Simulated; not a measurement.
Calculated with an electronic-structure code (gas phase, PBE0-D4/def2-TZVP geometries, no zero-point term in ΔE). CCSD(T)/CBS is the MP2 limit (def2-TZVPP, def2-QZVPP) plus CCSD(T) − MP2 in def2-TZVPP, frozen cores. Each species was taken in one conformer, which may not be the lowest.

`C[Si](N)(N)N` → `NC[SiH](N)N`  (isomerisation)

| species | CCSD(T)/CBS(def2) energy (Eh) |
| --- | --- |
| `C[Si](N)(N)N` | -496.78546 |
| `NC[SiH](N)N` | -496.72070 |

(1) Work out ΔE.

(2) What do rigid-rotor, harmonic-oscillator terms from PBE0-D4/def2-TZVP frequencies (298.15 K, 1 bar) make of the CCSD(T)/CBS value? (Estimate.)

Largest T1 diagnostic among the species: 0.010.

## Answers

(1) ΔE = (-496.72070) − (-496.78546) = 0.06476 Eh = +170.0 kJ/mol.

(2) The program gave: ΔZPE = -0.6 kJ/mol, ΔH = +168.7 kJ/mol, ΔS = 2 J/(mol·K), ΔG = +168.2 kJ/mol.

From PBE to PBE0 (25 % exact exchange), in def2-TZVPP and without D4, ΔE moves by +6.2 kJ/mol. At CCSD(T), def2-SVP lies −26.4 kJ/mol from the extrapolated value and def2-TZVPP −2.2 kJ/mol. Leaving LDA and LC-ωPBE aside and taking each functional with its dispersion term where it has one, the values, not all of them listed here, spread over 16.1 kJ/mol, from revPBE-D4 to r2SCAN0-D4. LDA lies +3.9 kJ/mol from PBE without D4.

Wall-clock times of runs on species here (14 atoms): revPBE-D4/def2-TZVPP single point (2 runs), 2.3 to 2.5 s each; CCSD(T)/def2-TZVPP single point (2 runs), 2.7 to 4.8 min each. They ran on 4 threads of Arm Neoverse V1 or Intel Xeon at 2.8 GHz. The hosts were shared with other jobs. The program was a development build.
